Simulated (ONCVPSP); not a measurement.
## francium, ONCV: configuration errors across variants

```
Element                 : Fr (Z = 87)
Generator               : ONCVPSP 4.0.1
Type                    : optimised norm-conserving Vanderbilt (ONCV)
Functional              : PBE
Relativity              : scalar-relativistic
Frozen core             : [Xe] 4f14 5d10
Valence charge          : 9
Reference configuration : 6s2 6p6 7s0.75 (charge +0.25)
Partial waves           : 6s+7s: rc 3.00 bohr, ncon 3, nbas 6, qcut 4.1 1/bohr, 2 projectors; 6p: rc 2.70 bohr, ncon 5, nbas 8, qcut 5.8 1/bohr, 3 projectors, debl 1.5 Ha; d scattering state at 0.31 Ha: rc 3.10 bohr, ncon 3, nbas 6, qcut 3.1 1/bohr, 3 projectors, debl 3.3 Ha
Local potential         : polynomial inside 2.15 bohr (lpopt 2, dvloc0 0 Ha)
Core correction         : Teter function, fcfact 2, rcfact 1.1
```

In the d channel the program set the typed energies aside and used 0.050, 3.350, 6.650 Ha.

All-electron excitation energies from the reference (eV): (1) 6s2 6p6 7s1 -0.652; (2) 6s2 6p6 7s0 3.383; (3) 6s2 6p6 7s0.5 0.882; (4) 6s2 6p5 7s1 15.624.

A true bound ghost makes a file unfit for plane-wave use even where its test errors are small: the radial tests pick states by their node count and pass the ghost by.

Errors AE − PS in meV (a dash: test not solved or not reliable):

| change | (1) | (2) | (3) | (4) | bound ghosts | GHOST(+) flags above zero |
| --- | --- | --- | --- | --- | --- | --- |
| base | 0.0 | -0.2 | -0.1 | -13 | none | none |
| s: rc 2.2 | +0.1 | 0.0 | 0.0 | -18 | none | s |
| s: rc 2.36 | 0.0 | -0.1 | -0.1 | -16 | s | none |
| s: rc 3.08 | 0.0 | -0.2 | -0.1 | -13 | none | none |
| s: rc 3.36 | 0.0 | -0.3 | -0.1 | -12 | none | none |
| s: rc 3.68 | 0.0 | -0.3 | -0.1 | -11 | none | none |
| s: rc 3.94 | 0.0 | -0.4 | -0.1 | -11 | none | none |
| s: rc 4.26 | 0.0 | -0.5 | -0.1 | -8.2 | none | none |

**Question.** Give the same row for: s: rc 2.66.

**Answer.** 0.0, -0.1, -0.1, -14; bound ghosts: none; GHOST(+) flags above zero: s.

Time and hardware: 9 timed runs behind this took 5.5 to 6 s of wall time each (median 5.6 s), on one thread (processor not recorded).
